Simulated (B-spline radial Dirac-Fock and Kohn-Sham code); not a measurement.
# Ac³⁺: non-radiative channels of the N6 vacancy

System: actinium as Ac³⁺ in the configuration 1s2 2s2 2p6 3s2 3p6 3d10 4s2 4p6 4d10 4f14 5s2 5p6 5d10 6s2 6p6.

The run's input, task.json:

```json
{"items": [{
  "Z": 89,
  "q": 3,
  "cfg": [[1, 0, 2], [2, 0, 2], [2, 1, 6], [3, 0, 2], [3, 1, 6], [3, 2, 10], [4, 0, 2], [4, 1, 6], [4, 2, 10], [4, 3, 14], [5, 0, 2], [5, 1, 6], [5, 2, 10], [6, 0, 2], [6, 1, 6]],
  "A": 227,
  "rrms": 5.6697,
  "do": ["binding", "quiet", "decay"],
  "holes": ["K", "L1", "L2", "L3", "M1", "M2", "M3", "M4", "M5", "N1", "N2", "N3", "N4", "N5", "N6", "N7"]
}]}
```

Launch: `python xray_run.py task.json out`

Model: one-electron (LDA, Dirac) transition rates at Dirac-Fock energies. Program: a radial atomic solver. Kinetic energies are configuration averages from the vacuum level; the two-hole energies are estimated from single-hole states.

```
transition  kinetic energy (eV)  width (meV)  share (%)
   N6-O3O4                 6.57         17.3       15.8
   N6-O2P1                12.85         5.87        5.3
   N6-O3O5                14.15         12.1       11.1
   N6-O2P2                33.43         3.04        2.8
   N6-O2P3                41.57         5.96        5.4
   N6-O3P1                55.49         2.93        2.7
   N6-O3P2                75.69         2.44        2.2
   N6-O3P3                84.25         1.66        1.5
   N6-O4O4                98.94         14.6       13.2
   N6-O4O5                105.1         21.8       19.8
   N6-O5O5                111.7         3.05        2.8
   N6-O4P1                147.2         1.51        1.4
   N6-O4P2                167.6         5.58        5.1
   N6-O5P2                173.6         4.36        4.0
   N6-O4P3                175.7         4.10        3.7
   N6-O5P3                182.1         2.05        1.9
```

Channels within a few eV of threshold rest on estimated energies and may be closed in reality. The listed channels hold 99 % of the non-radiative rate. Summed by principal shells, of 0.110 eV in all: NOO 62.6 %, NOP 36.6 %, NPP 0.8 %.

Values without a named source are computed, but for edge energies of neutral atoms, which are taken from tables.
